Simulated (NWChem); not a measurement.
```csv
,SMILES,formula,geometry optimised at
A,[OH2]->[Cu][I],CuH2OI,PBE0/def2-SVP
B,[F][Cd][I],CdIF,PBE0/def2-SVP
C,[O+]#[C-]->[Ag][OH],CHAgO2,PBE0/def2-SVP
D,[F][In]([F])[SiH3],InSiH3F2,PBE0/def2-SVP
```

Task: Rank by dipole moment, lowest first, as NWChem gives it at B3LYP/def2-SVP; def2 core potentials past Kr. Flexible species stand in one conformer each, which need not be the lowest.

Result: B (1.08 D), C (3.71 D), D (4.62 D), A (8.64 D)
